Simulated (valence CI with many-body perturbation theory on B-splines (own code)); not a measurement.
# Sg LXXIV: electric-dipole lines

Level of theory: configuration interaction combined with many-body perturbation theory (CI+MBPT): five valence electrons over a frozen Dirac-Fock core [Ar] 3d10, a basis of 9 s, 9 p, 8 d, 6 f, 3 g, 1 h functions for each j, with the one-electron correlation potential Σ1 (screened to all orders), the two-electron term Σ2, the three-electron term Σ3, Breit, model QED; selected single and double excitations, second order for the rest (own B-spline code, finite nucleus).

The last digits are not significant, and no measured levels were compared; by estimate large intervals hold to a few tenths of a per cent, small ones and those within an open d or f shell to about a per cent. Among the levels kept, up to 560 cm⁻¹ of a level comes from second order outside the variational space, and about a tenth of that is noise between levels of different J, which matters for small intervals.

Lines 1 to 50 of 229 in falling wavelength, among levels below 1418.3 eV, chosen from the strongest by gf and those to the six lowest levels. Wavelengths and rates use the calculated energies. Electric multipoles are in the length gauge, E1 and E2 with the static RPA response of the core. Weak lines are less certain than strong ones. Lines between different terms over intervals too small for the method are left out, as are lines whose strength nearly cancels.

Levels are named by their leading jj configuration (3d3/2^4 stands for four electrons in 3d with j = 3/2), which in mixed levels can hold well under half, so a name can repeat and another be missing. Letters in brackets count levels of one name in rising energy.

| λ vac (Å) | Upper | Lower | A (s⁻¹) | S (a.u.) with core polarisation | S without |
| --- | --- | --- | --- | --- | --- |
| 79.74 | (4s 4p1/2^2 4p3/2 4d3/2) J=5/2 [a] | (4s^2 4p1/2 4p3/2 4d3/2) J=3/2 [b] | 9.41e+09 | 1.41e-02 | 1.48e-02 |
| 73.35 | (4s 4p1/2^2 4p3/2 4d3/2) J=7/2 | (4s^2 4p1/2 4p3/2 4d3/2) J=5/2 [b] | 2.50e+10 | 3.90e-02 | 4.10e-02 |
| 69.31 | (4s 4p1/2^2 4p3/2 4d3/2) J=3/2 [b] | (4s^2 4p1/2 4p3/2 4d3/2) J=1/2 [b] | 9.78e+09 | 6.43e-03 | 6.75e-03 |
| 68.89 | (4s 4p1/2^2 4p3/2 4d3/2) J=3/2 [b] | (4s^2 4p1/2 4p3/2 4d3/2) J=3/2 [b] | 2.20e+10 | 1.42e-02 | 1.49e-02 |
| 68.22 | (4s 4p1/2^2 4p3/2 4d5/2) J=9/2 | (4s^2 4p1/2 4p3/2 4d5/2) J=9/2 | 2.74e+10 | 4.30e-02 | 4.51e-02 |
| 68.07 | (4s 4p1/2^2 4p3/2 4d5/2) J=7/2 [a] | (4s^2 4p1/2 4p3/2 4d5/2) J=7/2 [b] | 1.69e+10 | 2.11e-02 | 2.21e-02 |
| 67.12 | (4s 4p1/2^2 4p3/2 4d3/2) J=5/2 [a] | (4s^2 4p1/2 4p3/2 4d3/2) J=7/2 | 8.08e+09 | 7.23e-03 | 7.60e-03 |
| 66.90 | (4s 4p1/2^2 4p3/2 4d5/2) J=7/2 [a] | (4s^2 4p1/2 4p3/2 4d5/2) J=5/2 [b] | 2.36e+10 | 2.79e-02 | 2.93e-02 |
| 66.20 | (4s 4p1/2^2 4p3/2^2) J=5/2 | (4s^2 4p1/2 4p3/2^2) J=5/2 | 3.05e+10 | 2.62e-02 | 2.76e-02 |
| 66.07 | (4s 4p1/2^2 4p3/2 4d3/2) J=1/2 [b] | (4s^2 4p1/2 4p3/2 4d3/2) J=1/2 [b] | 3.05e+10 | 8.68e-03 | 9.11e-03 |
| 64.74 | (4s 4p1/2^2 4p3/2 4d5/2) J=9/2 | (4s^2 4p1/2 4p3/2 4d5/2) J=7/2 [a] | 4.94e+10 | 6.61e-02 | 6.95e-02 |
| 64.68 | (4s 4p1/2^2 4p3/2 4d3/2) J=5/2 [b] | (4s^2 4p1/2 4p3/2 4d3/2) J=5/2 [b] | 2.32e+10 | 1.86e-02 | 1.95e-02 |
| 64.54 | (4s 4p1/2^2 4p3/2 4d3/2) J=5/2 [a] | (4s^2 4p1/2 4p3/2 4d3/2) J=3/2 [a] | 1.22e+10 | 9.72e-03 | 1.02e-02 |
| 64.47 | (4s 4p1/2^2 4p3/2 4d5/2) J=5/2 [a] | (4s^2 4p1/2 4p3/2 4d5/2) J=5/2 [a] | 3.85e+10 | 3.06e-02 | 3.21e-02 |
| 64.33 | (4s 4p1/2^2 4p3/2 4d5/2) J=7/2 [b] | (4s^2 4p1/2 4p3/2 4d5/2) J=7/2 [b] | 1.42e+10 | 1.49e-02 | 1.56e-02 |
| 64.25 | (4s 4p1/2^2 4p3/2 4d3/2) J=3/2 [a] | (4s^2 4p1/2 4p3/2 4d3/2) J=3/2 [a] | 2.97e+10 | 1.55e-02 | 1.63e-02 |
| 64.03 | (4s 4p1/2^2 4p3/2 4d3/2) J=1/2 [a] | (4s^2 4p1/2 4p3/2 4d3/2) J=1/2 [a] | 4.59e+10 | 1.19e-02 | 1.25e-02 |
| 64.02 | (4s 4p1/2^2 4p3/2 4d3/2) J=1/2 [a] | (4s^2 4p1/2 4p3/2 4d3/2) J=3/2 [a] | 2.08e+10 | 5.38e-03 | 5.64e-03 |
| 63.95 | (4s 4p1/2^2 4p3/2 4d3/2) J=5/2 [a] | (4s^2 4p1/2 4p3/2 4d3/2) J=5/2 [a] | 3.87e+10 | 3.00e-02 | 3.15e-02 |
| 63.92 | (4s 4p1/2^2 4p3/2 4d3/2) J=7/2 | (4s^2 4p1/2 4p3/2 4d3/2) J=7/2 | 4.02e+10 | 4.15e-02 | 4.35e-02 |
| 63.67 | (4s 4p1/2^2 4p3/2 4d3/2) J=3/2 [a] | (4s^2 4p1/2 4p3/2 4d3/2) J=5/2 [a] | 3.26e+10 | 1.66e-02 | 1.75e-02 |
| 63.64 | (4s 4p1/2^2 4p3/2^2) J=5/2 | (4s^2 4p1/2 4p3/2^2) J=3/2 | 4.41e+10 | 3.36e-02 | 3.53e-02 |
| 63.41 | (4s 4p1/2^2 4p3/2 4d5/2) J=5/2 [a] | (4s^2 4p1/2 4p3/2 4d5/2) J=3/2 [a] | 4.91e+10 | 3.71e-02 | 3.89e-02 |
| 63.28 | (4s 4p1/2^2 4p3/2 4d5/2) J=7/2 [b] | (4s^2 4p1/2 4p3/2 4d5/2) J=5/2 [b] | 2.31e+10 | 2.31e-02 | 2.43e-02 |
| 62.67 | (4s 4p1/2^2 4p3/2 4d5/2) J=1/2 | (4s^2 4p1/2 4p3/2 4d5/2) J=3/2 [b] | 8.28e+10 | 2.01e-02 | 2.11e-02 |
| 62.17 | (4s 4p1/2^2 4p3/2 4d5/2) J=3/2 [b] | (4s^2 4p1/2 4p3/2 4d5/2) J=1/2 | 4.26e+10 | 2.02e-02 | 2.12e-02 |
| 61.87 | (4s 4p1/2^2 4p3/2^2) J=1/2 | (4s^2 4p1/2 4p3/2^2) J=1/2 | 9.91e+10 | 2.32e-02 | 2.43e-02 |
| 61.58 | (4s 4p1/2^2 4p3/2 4d5/2) J=3/2 [b] | (4s^2 4p1/2 4p3/2 4d5/2) J=3/2 [b] | 5.76e+10 | 2.66e-02 | 2.79e-02 |
| 61.37 | (4s 4p1/2^2 4p3/2^2) J=3/2 | (4s^2 4p1/2 4p3/2^2) J=1/2 | 1.24e+08 | 5.66e-05 | 5.87e-05 |
| 61.15 | (4s 4p1/2^2 4p3/2 4d5/2) J=3/2 [a] | (4s^2 4p1/2 4p3/2 4d5/2) J=5/2 [a] | 7.37e+10 | 3.32e-02 | 3.49e-02 |
| 61.03 | (4s 4p1/2^2 4p3/2 4d3/2) J=7/2 | (4s^2 4p1/2 4p3/2 4d3/2) J=5/2 [a] | 8.77e+09 | 7.87e-03 | 8.27e-03 |
| 60.30 | (4s 4p1/2^2 4p3/2 4d5/2) J=7/2 [a] | (4s^2 4p1/2 4p3/2 4d5/2) J=9/2 | 3.33e+10 | 2.89e-02 | 3.03e-02 |
| 60.19 | (4s 4p1/2^2 4p3/2 4d5/2) J=3/2 [a] | (4s^2 4p1/2 4p3/2 4d5/2) J=3/2 [a] | 2.01e+10 | 8.67e-03 | 9.11e-03 |
| 59.12 | (4s 4p1/2^2 4p3/2 4d5/2) J=5/2 [b] | (4s^2 4p1/2 4p3/2 4d5/2) J=7/2 [b] | 9.98e+10 | 6.10e-02 | 6.40e-02 |
| 58.24 | (4s 4p1/2^2 4p3/2 4d5/2) J=5/2 [b] | (4s^2 4p1/2 4p3/2 4d5/2) J=5/2 [b] | 3.54e+10 | 2.07e-02 | 2.17e-02 |
| 57.82 | (4s 4p1/2^2 4p3/2^2) J=3/2 | (4s^2 4p1/2 4p3/2^2) J=5/2 | 1.11e+11 | 4.24e-02 | 4.45e-02 |
| 57.57 | (4s 4p1/2^2 4p3/2 4d5/2) J=7/2 [a] | (4s^2 4p1/2 4p3/2 4d5/2) J=7/2 [a] | 1.56e+10 | 1.18e-02 | 1.23e-02 |
| 57.35 | (4s 4p1/2^2 4p3/2 4d5/2) J=7/2 [b] | (4s^2 4p1/2 4p3/2 4d5/2) J=9/2 | 7.26e+10 | 5.41e-02 | 5.67e-02 |
| 57.25 | (4s 4p1/2^2 4p3/2 4d3/2) J=3/2 [b] | (4s^2 4p1/2 4p3/2 4d3/2) J=1/2 [a] | 1.86e+10 | 6.91e-03 | 7.24e-03 |
| 57.23 | (4s 4p1/2^2 4p3/2 4d3/2) J=5/2 [b] | (4s^2 4p1/2 4p3/2 4d3/2) J=7/2 | 1.08e+11 | 6.01e-02 | 6.30e-02 |
| 56.78 | (4s 4p1/2^2 4p3/2 4d3/2) J=3/2 [b] | (4s^2 4p1/2 4p3/2 4d3/2) J=5/2 [a] | 5.99e+10 | 2.17e-02 | 2.27e-02 |
| 56.27 | (4s 4p1/2^2 4p3/2^2) J=1/2 | (4s^2 4p1/2 4p3/2^2) J=3/2 | 6.97e+08 | 1.22e-04 | 1.27e-04 |
| 55.85 | (4s 4p1/2^2 4p3/2^2) J=3/2 | (4s^2 4p1/2 4p3/2^2) J=3/2 | 3.83e+10 | 1.32e-02 | 1.38e-02 |
| 55.47 | (4s 4p1/2^2 4p3/2 4d5/2) J=3/2 [b] | (4s^2 4p1/2 4p3/2 4d5/2) J=5/2 [a] | 2.23e+10 | 7.52e-03 | 7.87e-03 |
| 55.34 | (4s 4p1/2^2 4p3/2 4d3/2) J=5/2 [b] | (4s^2 4p1/2 4p3/2 4d3/2) J=3/2 [a] | 1.00e+10 | 5.03e-03 | 5.26e-03 |
| 55.01 | (4s 4p1/2^2 4p3/2 4d3/2) J=1/2 [b] | (4s^2 4p1/2 4p3/2 4d3/2) J=3/2 [a] | 8.75e+10 | 1.44e-02 | 1.51e-02 |
| 54.87 | (4s 4p1/2^2 4p3/2 4d5/2) J=7/2 [b] | (4s^2 4p1/2 4p3/2 4d5/2) J=7/2 [a] | 3.43e+10 | 2.23e-02 | 2.34e-02 |
| 50.78 | (4s 4p1/2^2 4p3/2 4d3/2) J=5/2 [a] | (4s 4p1/2^2 4p3/2^2) J=3/2 | 1.91e+10 | 7.42e-03 | 7.77e-03 |
| 50.27 | (4s 4p1/2^2 4p3/2 4d3/2) J=3/2 [a] | (4s 4p1/2^2 4p3/2^2) J=1/2 | 1.77e+10 | 4.43e-03 | 4.62e-03 |
| 50.17 | (4s^2 4p1/2 4d3/2^2) J=5/2 | (4s^2 4p1/2 4p3/2 4d3/2) J=5/2 [b] | 2.06e+10 | 7.69e-03 | 8.02e-03 |

Run time: the run behind this took 3.1 min of wall time on one thread of Intel Xeon 6975P-C (Granite Rapids). The host was shared with other jobs, which can slow a run.
